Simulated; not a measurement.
Q: These are the eigenvalues of the occupied orbitals of an atom or ion with whole-number occupations (eV). All-electron calculation, Dirac Kohn-Sham, BLYP, spin-unpolarised, spherical densities, finite nucleus; Fermi nuclear charge, rms radius of each element as measured or else 0.836 A^(1/3) + 0.57 fm. Program: a radial shooting solver on a logarithmic mesh with Libxc functionals.

orbital  eigenvalue
1s1/2     -115654.2
2s1/2     -21601.32
2p1/2     -20853.09
2p3/2     -17025.47
3s1/2     -5452.031
3p1/2     -5106.547
3p3/2     -4224.741
3d3/2     -3668.715
3d5/2     -3489.726
4s1/2     -1388.039
4p1/2     -1231.389
4p3/2     -1001.496
4d3/2     -749.6145
4d5/2     -707.3205
4f5/2     -376.3247
4f7/2     -365.3089
5s1/2     -307.5606
5p1/2     -246.6034
5p3/2     -192.2089
5d3/2     -102.5514
5d5/2      -94.4922
6s1/2      -47.0012
6p1/2      -29.4232
6p3/2      -20.5919
7s1/2       -4.0269
5f5/2       -3.1421
6d3/2       -2.3616

Which element is it, and in what charge state? The configuration may be excited. Open shells, if any, fill j = l - 1/2 first.

A: Z = 92, uranium, charge 0: U in [Rn] 5f3 6d1 7s2. The list shows which subshells hold electrons but not how many an open one holds; the 1s level, -4250.2 hartree, gives Z - s = 92.2 by -(Z - s)^2/2, which with screening and relativity narrows Z to a few neighbours, and the depths of the outer levels then fix element, charge and occupations together.

The run behind this took 0.24 s on one thread (processor not recorded).
